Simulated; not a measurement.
Question: Isoelectronic series with 34 electrons, each ion in its NIST ground configuration. Method: scalar-relativistic Kohn-Sham, LDA (Slater exchange, Perdew-Wang correlation), spin-polarised, spherical densities, point nucleus; open shells are filled with parallel spins first (spin-orbit coupling, left out, can overturn this in heavy ions); computed with a radial shooting solver on a logarithmic mesh with Libxc functionals. Total energies (hartree) and orbital eigenvalues (Ry) (* marks an orbital that is empty in some or all of the ions):

ion        configuration  E (hartree)     5s up*   4d down*     4d up*    4p down      4p up
Md67+  [Ar] 3d10 4s2 4p4  -31636.9020  -241.2517  -333.4861  -334.3372  -366.0373  -366.9281
Lr69+  [Ar] 3d10 4s2 4p4  -33204.1427  -256.2039  -352.5589  -353.4348  -387.0754  -387.9920
Db71+  [Ar] 3d10 4s2 4p4  -34830.3264  -271.7745  -372.1763  -373.0772  -408.7694  -409.7120
Mt75+  [Ar] 3d10 4s2 4p4  -38274.0723  -304.9023  -413.0526  -414.0050  -454.1577  -455.1535

Estimate the row of Bh73+ ([Ar] 3d10 4s2 4p4).

Answer: E (hartree) -36518.9526; 5s up* -287.9953; 4d down* -392.3402; 4d up* -393.2666; 4p down -431.1274; 4p up -432.0964.

Time and hardware: 5 timed runs behind this needed 0.22 s of wall time each, on one thread (processor not recorded).
